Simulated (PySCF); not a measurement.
Compound: Pt(CS)4, C₄PtS₄ (singlet state).
Bonds: Pt1–C2, Pt1–C4, Pt1–C6, Pt1–C8, C2–S3, C4–S5, C6–S7, C8–S9.

Computed, not measured: PySCF 2.14.0, PBE0-D3(BJ)/def2-SVP geometry optimisation, gas phase, def2 core potentials past Kr.

Question: How far are the bound atoms from Pt1?

Answer: 4 atoms: C4 1.935 Å, C8 1.936 Å, C2 1.936 Å, C6 1.936 Å. The nearest atom not counted as bound is S5, at 3.48 Å (others tie with it).

Question: List the angles at Pt1.

Answer: 
```json
{"angle": "C6–Pt1–C8", "degrees": "109.8", "distance of the outer atoms (Å)": "3.17"}
{"angle": "C2–Pt1–C4", "degrees": "109.7", "distance of the outer atoms (Å)": "3.17"}
{"angle": "C2–Pt1–C8", "degrees": "109.7", "distance of the outer atoms (Å)": "3.17"}
{"angle": "C4–Pt1–C6", "degrees": "109.4", "distance of the outer atoms (Å)": "3.16"}
{"angle": "C2–Pt1–C6", "degrees": "109.2", "distance of the outer atoms (Å)": "3.16"}
{"angle": "C4–Pt1–C8", "degrees": "109.0", "distance of the outer atoms (Å)": "3.15"}
```

Question: What is the shape at Pt1?

Answer: Tetrahedral: angles from 109.0° to 109.8°; τ4 = (360° − α − β)/141° = 1.00 with α and β the two widest (0 for a square, 1 for a tetrahedron).

Question: What are the other bond lengths?

Answer: C2–S3 and 3 like bonds 1.545 Å.

Question: Give some angles away from the centre.

Answer: Pt1–C2–S3 179.9°.

Point group: Td (every atom within 0.08 Å of its image). Charge 0, singlet. Not checked by PBE0-D3(BJ)/def2-SVP frequencies.

The run took 8.3 min wall, 5.9 min CPU on one thread, Intel Xeon at 2.50 GHz (x86_64), shared host with 64 logical CPUs at a one-minute load of 59, and the process peaked at 0.71 GiB of memory. These figures are those of the optimisation.
